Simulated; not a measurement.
Reactions of CH4BFOS, SMILES `FBOCS`.

Isolated molecules relaxed with PBE0-D4/def2-TZVP; ΔE leaves out vibrations. CCSD(T)/CBS adds triple-zeta CCSD(T) − MP2 to the extrapolated MP2 energy (def2 sets, frozen cores). This one scheme is used for every species. For Se outer-core shells are correlated without core-valence functions, which leaves a few kJ/mol of doubt a bond. Scalar relativity is left out up to krypton. Each species was taken in one conformer, which may not be the lowest.

```tsv
reaction	CCSD(T)/CBS(def2) (kJ/mol)
`FBOCS` + `[NH2][AlH2]` → `[AlH2][NH]CS` + `OBF`	-16
`FBOCS` + `OC(F)(F)F` → `FBOC(F)(F)F` + `OCS`	26
`FBOCS` + `C#C[SeH]` → `C#C[Se]BF` + `OCS`	?
`FBOCS` + `O[SiH2]S` → `SCO[SiH2]S` + `OBF`	-4
`FBOCS` + `O[SiH2][SiH3]` → `FBO[SiH2][SiH3]` + `OCS`	?
`FBOCS` + `OBO` → `OBOBF` + `OCS`	31
`FBOCS` + `FBF` → `FBB(F)F` + `OCS`	194
```

Q: Fill in the missing values. (Best estimate.)

A: The calculation gave: `FBOCS` + `C#C[SeH]` → `C#C[Se]BF` + `OCS`: +83.2 kJ/mol; `FBOCS` + `O[SiH2][SiH3]` → `FBO[SiH2][SiH3]` + `OCS`: +1.3 kJ/mol.

Largest T1 diagnostic: 0.014, for `FBB(F)F`.

Wall-clock times of runs on species here (4 to 11 atoms): PBE0-D4/def2-TZVP relaxation (17 runs), 5.5 s to 2.9 min each; PBE0-D4/def2-TZVP vibrational analysis (14 runs), 14 s to 5.4 min each. They ran on 2 to 4 threads of various AMD EPYC, Arm Neoverse and Intel Xeon processors (where recorded). Some hosts were shared, and the program was a development build.
